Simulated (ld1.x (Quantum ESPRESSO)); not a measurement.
C: PAW pseudisation with LDA (PZ), scalar-relativistic reference atom.

ld1.x (Quantum ESPRESSO) 7.5 was run on this input:

```
&input
   title='C', zed=6., rel=1, dft='PZ', iswitch=3,
   config='[He] 2s2 2p0',
   nld=2, rlderiv=2.50, eminld=-5.0, emaxld=5.0, deld=0.02
 /
 &inputp
   pseudotype=3, lpaw=.true., tm=.true., lloc=-1, rcloc=1.85,
   nlcc=.true., rcore=1.05,
   which_augfun='BESSEL', rmatch_augfun=0.95,
   file_pseudopw='C.UPF', file_wfcaegen='ae.wfc', file_wfcncgen='nc.wfc', file_beta='beta', file_chi='chi', file_wfcusgen='us.wfc'
 /
4
2S  1  0   2.00   0.00  1.10  1.15  0.0
2S  1  0   0.00  -1.25  1.10  1.15  0.0
2P  2  1   0.00   0.00  2.05  2.30  0.0
2P  2  1   0.00  -1.80  2.05  2.30  0.0
 &test
   configts(1)='2s2 2p0'
 /
```

Command:

```bash
ld1.x < C.in > C.out
```

Resulting log (shortened: banner, matrices, multipoles, cross overlaps and the repeated all-electron block are left out):

```
Program LD1 v.7.5
     --------------------------- All-electron run ----------------------------

     C
     scalar relativistic calculation

     atomic number is  6.00
     dft =PZ   lsd =0 sic =0 latt =0  beta=0.20 tr2=1.0E-14
     Exchange-correlation= PZ
                           (   1   1   0   0   0   0   0)
     mesh =1073 r(mesh) = 100.30751 a.u. xmin = -7.00 dx = 0.01250
     1 Ry =  13.60569312 eV, c = 137.03599908

     n l     nl                  e(Ry)          e(Ha)          e(eV)
     1 0     1S 1( 2.00)       -22.4880       -11.2440      -305.9652
     2 0     2S 1( 2.00)        -2.9526        -1.4763       -40.1722
     2 1     2P 1( 0.00)        -2.3407        -1.1704       -31.8471

     final scf error:  4.6E-16 reached in  16 iterations

     Etot =     -72.290231 Ry,     -36.145115 Ha,    -983.558698 eV

     Ekin =      71.993307 Ry,      35.996654 Ha,     979.518848 eV
     Encl =    -160.230861 Ry,     -80.115430 Ha,   -2180.051920 eV
     Eh   =      23.960997 Ry,      11.980499 Ha,     326.005978 eV
     Exc  =      -8.013675 Ry,      -4.006838 Ha,    -109.031604 eV

     normalization and overlap integrals

     s(1S/1S) =  1.000000  <r> =   0.2720  <r2> =    0.1002  r(max) =   0.1752
     s(2S/2S) =  1.000000  <r> =   1.3666  <r2> =    2.2020  r(max) =   1.1283
     s(2P/2P) =  1.000000  <r> =   1.3162  <r2> =    2.1271  r(max) =   1.0083

     ------------------------ End of All-electron run ------------------------

     --------------------- Generating PAW atomic setup --------------------

      Generating local potential from pseudized AE potential:
      Matching radius rcloc =   1.8500

      Local pseudo, rcloc= 1.837 Estimated cut-off energy=     6.72 Ry

      Computing core charge for nlcc:

       r > 1.06 : true rho core
       r < 1.06 : rho core = a sin(br)/r    a=   0.06  b=   2.68

      Integrated core pseudo-charge :   0.03
      Wfc-us  2S rcutus= 1.143  Estimated cut-off energy=    34.14 Ry
      Wfc-us  2S rcutus= 1.143  Estimated cut-off energy=    37.36 Ry
      Wfc-us  2P rcutus= 2.301  Estimated cut-off energy=    15.73 Ry
      Wfc-us  2P rcutus= 2.301  Estimated cut-off energy=    25.87 Ry

     Required augmentation: BESSEL   radius:    0.950000
     Suggested rho cutoff for augmentation:  59.23 Ry

     Estimated PAW energy =  -14.494376 Ryd

     ------------------- End of pseudopotential generation -------------------

     Computing logarithmic derivative in   2.49555
     Computing logarithmic derivative in   2.49555
     Computing the partial wave expansion
     R is outside the sphere for l=    0 j= 0.00
     R is outside the sphere for l=    0 j= 0.00
     R is outside the sphere for l=    1 j= 0.00
     R is outside the sphere for l=    1 j= 0.00

     ---------------------- Testing the pseudopotential ----------------------

     C
     scalar relativistic calculation

     atomic number is  6.00   valence charge is  4.00
     dft = SLA  PZ   NOGX NOGC   lsd =0 sic =0 latt =0  beta=0.20 tr2=1.0E-14
     mesh =1073 r(mesh) = 100.30751 xmin = -7.00 dx = 0.01250

     n l     nl             e AE (Ry)        e PS (Ry)    De AE-PS (Ry)
     1 0     2S   1( 2.00)       -2.95260       -2.95260        0.00000
     2 1     2P   1( 0.00)       -2.34072       -2.34072        0.00000

     eps = 1.5E-15  iter =  3

     Etot =     -72.290231 Ry,     -36.145115 Ha,    -983.558698 eV
     Etotps =   -14.494380 Ry,      -7.247190 Ha,    -197.206081 eV

     Ekin =       8.888886 Ry,       4.444443 Ha,     120.939458 eV
     Encl =     -18.017573 Ry,      -9.008786 Ha,    -245.141565 eV
     Ehrt =       2.647981 Ry,       1.323991 Ha,      36.027619 eV
     Ecxc =      -8.013674 Ry,      -4.006837 Ha,    -109.031593 eV
     (Ecc =      -0.008005 Ry,      -0.004003 Ha,      -0.108914 eV)

     ---------------------- End of pseudopotential test ----------------------
```

Generation and configuration tests took about 1.5 s on one core of a shared server CPU.

Transferability test of the new file with ld1.x, input:

```
&input
   title='C', zed=6., rel=1, dft='PZ', iswitch=2,
   config='[He] 2s2 2p0'
 /
 &test
   file_pseudo='C.UPF', nconf=10,
   configts(1)='2s2 2p0',
   configts(2)='2s2 2p2',
   configts(3)='2s2 2p1',
   configts(4)='2s1 2p0',
   configts(5)='2s2 2p2.3',
   configts(6)='2s0 2p4',
   configts(7)='2s1 2p3',
   configts(8)='2s1 2p2',
   configts(9)='2s2 2p2', lsdts(9)=1,
   configts(10)='2s2 2p1', lsdts(10)=1
 /
```

```bash
ld1.x < C.test.in > C.test.out
```

Pseudopotential blocks of its output, shortened (energy terms left out):

```
     ---------------------- Testing the pseudopotential ----------------------

     n l     nl             e AE (Ry)        e PS (Ry)    De AE-PS (Ry)
     1 0     2S   1( 2.00)       -2.95260       -2.95260        0.00000
     2 1     2P   1( 0.00)       -2.34072       -2.34072        0.00000

     eps = 1.5E-15  iter =  3

     Etot =     -72.290231 Ry,     -36.145115 Ha,    -983.558698 eV
     Etotps =   -14.494380 Ry,      -7.247190 Ha,    -197.206081 eV

     ---------------------- End of pseudopotential test ----------------------

          ---------------------- Testing the pseudopotential ----------------------

     n l     nl             e AE (Ry)        e PS (Ry)    De AE-PS (Ry)
     1 0     2S   1( 2.00)       -1.00281       -1.00197       -0.00084
     2 1     2P   1( 2.00)       -0.39837       -0.40475        0.00638  !

     eps = 5.5E-15  iter = 15

     Etot =     -74.880852 Ry,     -37.440426 Ha,   -1018.805888 eV
     Etotps =   -17.095259 Ry,      -8.547630 Ha,    -232.592854 eV
     dEtot_ae =      -2.590621 Ry
     dEtot_ps =      -2.600880 Ry,   Delta E=       0.010259 Ry

     ---------------------- End of pseudopotential test ----------------------

          ---------------------- Testing the pseudopotential ----------------------

     n l     nl             e AE (Ry)        e PS (Ry)    De AE-PS (Ry)
     1 0     2S   1( 2.00)       -1.88207       -1.88116       -0.00091
     2 1     2P   1( 1.00)       -1.25846       -1.26404        0.00558  !

     eps = 3.8E-15  iter = 14

     Etot =     -74.073263 Ry,     -37.036632 Ha,   -1007.818092 eV
     Etotps =   -16.281198 Ry,      -8.140599 Ha,    -221.516984 eV
     dEtot_ae =      -1.783033 Ry
     dEtot_ps =      -1.786818 Ry,   Delta E=       0.003786 Ry

     ---------------------- End of pseudopotential test ----------------------

          ---------------------- Testing the pseudopotential ----------------------

     n l     nl             e AE (Ry)        e PS (Ry)    De AE-PS (Ry)
     1 0     2S   1( 1.00)       -4.10639       -4.10734        0.00095
     2 1     2P   1( 0.00)       -3.53383       -3.53706        0.00323

     eps = 7.6E-15  iter =  7

     Etot =     -68.764525 Ry,     -34.382263 Ha,    -935.589027 eV
     Etotps =   -10.968330 Ry,      -5.484165 Ha,    -149.231737 eV
     dEtot_ae =       3.525706 Ry
     dEtot_ps =       3.526049 Ry,   Delta E=      -0.000343 Ry

     ---------------------- End of pseudopotential test ----------------------

          ---------------------- Testing the pseudopotential ----------------------

     n l     nl             e AE (Ry)        e PS (Ry)    De AE-PS (Ry)
     1 0     2S   1( 2.00)       -0.78826       -0.78663       -0.00164
     2 1     2P   1( 2.30)       -0.19408       -0.19946        0.00538  !

     eps = 1.2E-15  iter = 19

     Etot =     -74.968981 Ry,     -37.484491 Ha,   -1020.004955 eV
     Etotps =   -17.185185 Ry,      -8.592593 Ha,    -233.816356 eV
     dEtot_ae =      -2.678750 Ry
     dEtot_ps =      -2.690806 Ry,   Delta E=       0.012055 Ry

     ---------------------- End of pseudopotential test ----------------------

          ---------------------- Testing the pseudopotential ----------------------

     n l     nl             e AE (Ry)        e PS (Ry)    De AE-PS (Ry)
     1 0     2S   1( 0.00)       -1.06413       -1.09995        0.03583  !
     2 1     2P   1( 4.00)       -0.45468       -0.45378       -0.00089

     eps = 3.7E-15  iter = 13

     Etot =     -73.666861 Ry,     -36.833431 Ha,   -1002.288705 eV
     Etotps =   -15.869597 Ry,      -7.934799 Ha,    -215.916871 eV
     dEtot_ae =      -1.376630 Ry
     dEtot_ps =      -1.375218 Ry,   Delta E=      -0.001412 Ry

     ---------------------- End of pseudopotential test ----------------------

          ---------------------- Testing the pseudopotential ----------------------

     n l     nl             e AE (Ry)        e PS (Ry)    De AE-PS (Ry)
     1 0     2S   1( 1.00)       -1.03516       -1.04159        0.00643  !
     2 1     2P   1( 3.00)       -0.42814       -0.43258        0.00444

     eps = 5.9E-15  iter = 14

     Etot =     -74.275108 Ry,     -37.137554 Ha,   -1010.564331 eV
     Etotps =   -16.493290 Ry,      -8.246645 Ha,    -224.402641 eV
     dEtot_ae =      -1.984877 Ry
     dEtot_ps =      -1.998910 Ry,   Delta E=       0.014033 Ry

     ---------------------- End of pseudopotential test ----------------------

          ---------------------- Testing the pseudopotential ----------------------

     n l     nl             e AE (Ry)        e PS (Ry)    De AE-PS (Ry)
     1 0     2S   1( 1.00)       -1.88868       -1.89239        0.00372
     2 1     2P   1( 2.00)       -1.26365       -1.26889        0.00524  !

     eps = 7.6E-15  iter = 12

     Etot =     -73.448949 Ry,     -36.724474 Ha,    -999.323857 eV
     Etotps =   -15.662046 Ry,      -7.831023 Ha,    -213.092994 eV
     dEtot_ae =      -1.158718 Ry
     dEtot_ps =      -1.167667 Ry,   Delta E=       0.008949 Ry

     ---------------------- End of pseudopotential test ----------------------
```

The test run then stopped with an error in new_paw_hamiltonian: “negative rho”.
